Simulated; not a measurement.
Reaction (formal exchange of groups at a B–H bond): `BS` + `CC[SiH2][SeH]` → `SB[SiH2][SeH]` + `CC`

Calculated with an electronic-structure code (gas phase, PBE0-D4/def2-TZVP geometries, no zero-point term in ΔE). CCSD(T)/CBS is the MP2 limit (def2-TZVPP, def2-QZVPP) plus CCSD(T) − MP2 in def2-TZVPP, frozen cores. This one scheme is used for every species. For Se outer-core shells are correlated without core-valence functions, which leaves a few kJ/mol of doubt a bond. Scalar relativity is left out up to krypton. One conformer a species, not always the lowest.

`BS`:

Z-matrix (Å, degrees):
```
B
S 1 1.765
H 1 1.192 2 115.8
H 1 1.190 2 121.4 3 -180.0
H 2 1.344 1 99.2 3 180.0
```

`CC[SiH2][SeH]`:

Z-matrix (Å, degrees):
```
C
C 1 1.524
H 1 1.093 2 111.3
H 1 1.093 2 111.4 3 -120.1
H 1 1.092 2 111.1 3 119.6
Si 2 1.872 1 114.2 3 -60.3
H 2 1.097 1 110.8 3 60.5
H 2 1.096 1 110.7 3 177.8
Se 6 2.286 2 112.7 1 -59.0
H 6 1.487 2 111.0 1 56.4
H 6 1.487 2 110.3 1 177.8
H 9 1.470 6 93.1 2 -66.0
```

`SB[SiH2][SeH]`:

Cartesian coordinates in Å:
```
S -1.061 1.689 0.530
B -1.058 -0.058 0.314
Si 0.688 -0.962 -0.095
Se 2.445 0.493 -0.288
H -2.373 1.884 0.762
H -2.077 -0.672 0.407
H 0.559 -1.801 -1.319
H 1.090 -1.853 1.028
H 1.787 1.280 -1.340
```

`CC`:

```xyz
8

C     0.113   -0.506    0.555
C    -0.113    0.506   -0.555
H     0.396   -1.482    0.153
H     0.910   -0.186    1.230
H    -0.789   -0.648    1.155
H    -0.396    1.482   -0.153
H    -0.910    0.185   -1.230
H     0.788    0.648   -1.155
```

```tsv
level	ΔE (kcal/mol)
HF/def2-TZVPP	2.8
CCSD(T)/def2-TZVPP	1.3
MP2/def2-QZVPP	2.3
CCSD/CBS(def2)	1.5
```

(1) What does CCSD(T)/CBS give? (An estimate is asked.)

Largest T1 diagnostic among the species: 0.015.

## Answers

(1) The program gave: +1.2 kcal/mol. The listed levels differ from it by 1.6, 0.1, 1.1, 0.3 kcal/mol.

From PBE to PBE0 (25 % exact exchange), in def2-TZVPP and without D4, ΔE moves by +0.9 kcal/mol.

CCSD(T)/CBS has its own doubt, a few kJ/mol and more with outer-core shells, so smaller differences from it don't rank the levels.

Wall times of runs on species here (5 to 12 atoms): PBE0-D4/def2-TZVPP single point (4 runs), 0.55 to 3.2 s each on 2 to 4 threads; PBE0-D4/def2-TZVP relaxation (4 runs), 2.7 to 25 s each on 2 to 4 threads; PBE0-D4/def2-TZVP vibrational analysis (3 runs), 8 s to 1.9 min each on 2 to 4 threads; MP2/def2-QZVPP single point (2 runs), 16 to 24 s each on 4 threads; CCSD(T)/def2-TZVPP single point (4 runs), 1.5 s to 3.2 min each on 2 to 4 threads; CCSD(T)/def2-QZVPP single point (2 runs), 12 s to 4.8 min each on 2 threads. They ran on various AMD EPYC, Arm Neoverse and Intel Xeon processors (where recorded). Some hosts were shared, and the program was a development build.
